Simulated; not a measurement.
No26+, 76 electrons, occupied as [Xe] 4f14 5d8. Method: scalar-relativistic Kohn-Sham, PBE, spin-polarised, spherical densities, point nucleus; open shells are filled with parallel spins first (spin-orbit coupling, left out, can overturn this in heavy ions); computed with a radial shooting solver on a logarithmic mesh with Libxc functionals. Some entries of the table are withheld. Estimate them.

orbital,occ.,eigenvalue (eV),<1/r> (bohr^-1)
1s up,1,-151168.0,151.4
1s down,1,-151168.0,151.4
2s up,1,-30008.86,35.68
2s down,1,-30008.18,35.68
2p up,3,-23947.12,27.63
2p down,3,-23946.50,27.63
3s up,1,-8324.761,12.96
3s down,1,-8324.448,12.96
3p up,3,-6682.535,10.75
3p down,3,-6682.200,10.75
3d up,5,-5499.923,9.837
3d down,5,-5499.385,9.836
4s up,1,-2730.809,5.697
4s down,1,-2730.179,5.696
4p up,3,-2195.197,4.839
4p down,3,-2194.635,4.838
4d up,5,-1743.106,4.367
4d down,5,-1742.434,4.368
4f up,7,-1294.658,4.037
4f down,7,-1293.964,4.038
5s up,1,(1),(2)
5s down,1,(3),(4)
5p up,3,-935.6894,2.355
5p down,3,-932.6469,2.357
5d up,5,-764.8432,(5)
5d down,3,-761.7290,(6)

Answer. 
(1) 5s up eigenvalue (eV): -1119.418
(2) 5s up <1/r> (bohr^-1): 2.729
(3) 5s down eigenvalue (eV): -1116.776
(4) 5s down <1/r> (bohr^-1): 2.733
(5) 5d up <1/r> (bohr^-1): 2.087
(6) 5d down <1/r> (bohr^-1): 2.087

Cost: the run behind this took 0.3 s on one thread of Arm Neoverse V2. The host was shared with other jobs, which can slow a run.
